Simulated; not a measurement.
ZrCp2(CCH)2 (C₁₄H₁₂Zr). Total charge 0; singlet. Geometry PBE-D4/def2-SVP; atoms count from 1.

Cartesian coordinates in Å:
```
Zr 0.101 -0.016 0.130
C -0.381 1.564 -1.774
C 1.036 1.424 -1.724
C 1.494 2.009 -0.503
C 0.362 2.506 0.201
C -0.802 2.220 -0.577
H -1.033 1.231 -2.590
H 1.668 0.941 -2.479
H 2.534 2.040 -0.159
H 0.375 2.997 1.179
H -1.834 2.471 -0.303
C -2.045 -1.021 -0.683
C -1.924 -1.447 0.670
C -0.792 -2.311 0.759
C -0.227 -2.441 -0.543
C -0.990 -1.634 -1.435
H -2.822 -0.356 -1.081
H -2.565 -1.144 1.504
H -0.406 -2.770 1.677
H 0.657 -3.033 -0.803
H -0.814 -1.524 -2.512
C 2.151 -0.854 0.172
C 3.303 -1.302 0.279
H 4.309 -1.693 0.378
C -0.303 0.487 2.249
C -0.460 0.725 3.457
H -0.591 0.931 4.512
```

In the def2 sets Zr takes a core potential; there is no spin–orbit coupling.

(1) Estimate the Mulliken populations from the PBE0/def2-TZVP orbitals of the program.

(2) And the Mayer bond orders between heavy atoms (over 0.3)?

## Answers

(1) 
```csv
atom,charge (e),d electrons
Zr1,0.78,2.28
C2,-0.17,–
C3,-0.14,–
C4,-0.16,–
C5,-0.16,–
C6,-0.16,–
H7,0.14,–
H8,0.15,–
H9,0.16,–
H10,0.17,–
H11,0.15,–
C12,-0.18,–
C13,-0.14,–
C14,-0.12,–
C15,-0.16,–
C16,-0.19,–
H17,0.15,–
H18,0.16,–
H19,0.15,–
H20,0.16,–
H21,0.15,–
C22,-0.13,–
C23,-0.40,–
H24,0.16,–
C25,-0.12,–
C26,-0.40,–
H27,0.16,–
```
Mulliken values depend strongly on the basis.

(2) Zr1–C2 0.31 (2.52 Å); Zr1–C12 0.31 (2.51 Å); Zr1–C16 0.31 (2.50 Å); Zr1–C22 0.85 (2.22 Å); Zr1–C25 0.86 (2.22 Å); C2–C3 1.27 (1.42 Å); C2–C6 1.23 (1.43 Å); C3–C4 1.27 (1.43 Å); C4–C5 1.32 (1.42 Å); C5–C6 1.29 (1.43 Å); C12–C13 1.28 (1.42 Å); C12–C16 1.22 (1.43 Å); C13–C14 1.28 (1.43 Å); C14–C15 1.29 (1.42 Å); C15–C16 1.29 (1.43 Å); C22–C23 2.67 (1.24 Å); C25–C26 2.66 (1.24 Å).
